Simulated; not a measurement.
`B[SiH2]CB[SiH3]` + ethanol → `B[SiH2]OCC` + `CB[SiH3]`  (ligand exchange at the Si–C bond)

Computed with an electronic-structure code on PBE0-D4/def2-TZVP structures; ΔE is electronic, products minus reactants. CBS: MP2 limit from def2 TZ/QZ plus the TZ coupled-cluster correction, frozen cores. Functionals use def2-TZVPP. B3LYP here is the variant with VWN-RPA as its local correlation; programs differ in this. One conformer a species, not always the lowest. Close contacts that the SMILES don't draw, and that count in the energies: H···B 1.28 Å in `B[SiH2]CB[SiH3]`.

| level | ΔE (kJ/mol) | difference from CCSD(T)/CBS |
| --- | --- | --- |
| PBE0-D4 | 12.7 | 35.9 |
| B3LYP-D4 | -38.5 | -15.3 |
| ωB97M-V | -15.3 | 7.9 |
| B2PLYP | -43.5 | -20.3 |
| r2SCAN | -0.9 | 22.3 |
| PBE0 | 5.0 | 28.2 |
| B3LYP | -54.1 | -30.9 |
| SCS-MP2/def2-TZVPP | -42.8 | -19.6 |
| MP2/def2-QZVPP | -10.6 | 12.6 |
| MP2/CBS(def2) | -8.6 | 14.6 |
| CCSD(T)/CBS | -23.2 | 0 |

Largest T1 diagnostic among the species: 0.014.

The D4 term adds +15.6 kJ/mol with B3LYP and +7.7 kJ/mol with PBE0; it sums over pairs of atoms, weighted by their polarisabilities, and B3LYP, whose exchange is more repulsive, gets the larger term. In def2-TZVPP, CCSD(T) changes the Hartree–Fock value by +122.0 kJ/mol (the triples alone add +18.9 kJ/mol) and MP2 changes it by +136.5 kJ/mol. From PBE to PBE0 (25 % exact exchange), in def2-TZVPP and without D4, ΔE moves by −13.4 kJ/mol.

CCSD(T)/CBS has its own doubt, a few kJ/mol and more with outer-core shells, so smaller differences from it don't rank the levels.

Wall-clock times of runs on species here (9 to 15 atoms): PBE0-D4/def2-TZVPP single point (4 runs), 2.2 to 3.7 s each; wB97M-V/def2-TZVPP single point (4 runs), 7 to 15 s each; PBE0-D4/def2-TZVP relaxation (4 runs), 14 to 59 s each; CCSD(T)/def2-TZVPP single point (4 runs), 30 s to 5.1 min each. They ran on 2 to 4 threads of Intel Xeon 6975P-C (where recorded). Some hosts were shared with other jobs. The program was a development build.
